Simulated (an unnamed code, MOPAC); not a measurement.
Torsion Cl3–B2–Se4–H5 in BClFHSe (SMILES FB(Cl)[SeH]); at each angle all else is relaxed with GFN2-xTB, and the levels are single points there.
Geometry at 0° (charge 0, multiplicity 1):
```xyz
5

F     -0.9671     1.3188    -0.1621
B     -0.6157     0.0825     0.1374
Cl    -1.7770    -1.1686    -0.0414
Se     1.1767    -0.1979     0.7497
H      1.0894    -1.6226     0.9386
```
Energies count from the point at 0°.

Frozen-core correlation. Filled d and f shells under p-block atoms count as core. CBS(a, b) extrapolates the correlation energy as X⁻³ and adds the Hartree–Fock energy of set b. The state reached by PM3, PM7 isn't checked; PM7 holds dispersion and hydrogen-bond terms.

The values were computed with the unnamed code; MOPAC for PM3, PM7 (differences of heats of formation). Each number belongs to the level named beside it.

Energies in kJ/mol.

| dihedral (°) | PM3 | PM7 | PBE0/def2-TZVPP | MP2/def2-SVP | MP2/CBS(def2-TZVPP, def2-QZVPP) + ΔCCSD(T)/def2-TZVPP |
|---|---|---|---|---|---|
| 0 | 0.0 | 0.0 | 0.0 | 0.0 | 0.0 |
| 30 | 6.3 | 5.1 | 8.4 | 8.9 | 8.3 |
| 60 | 22.0 | 16.9 | 29.4 | 31.0 | 28.8 |
| 90 | 34.9 | 23.4 | 44.6 | 46.2 | 43.0 |
| 120 | 24.0 | 16.5 | 31.9 | 33.3 | 31.4 |
| 150 | 4.3 | 4.2 | 9.9 | 10.2 | 10.2 |
| 180 | -4.6 | -1.5 | 0.1 | -0.2 | 0.5 |
| 210 | 4.3 | 4.2 | 9.9 | 10.2 | 10.2 |
| 240 | 24.0 | 16.5 | 31.9 | 33.3 | 31.4 |
| 270 | 34.9 | 23.4 | 44.5 | 46.2 | 43.0 |
| 300 | 22.0 | 16.9 | 29.4 | 31.0 | 28.8 |
| 330 | 6.3 | 5.1 | 8.4 | 8.9 | 8.3 |
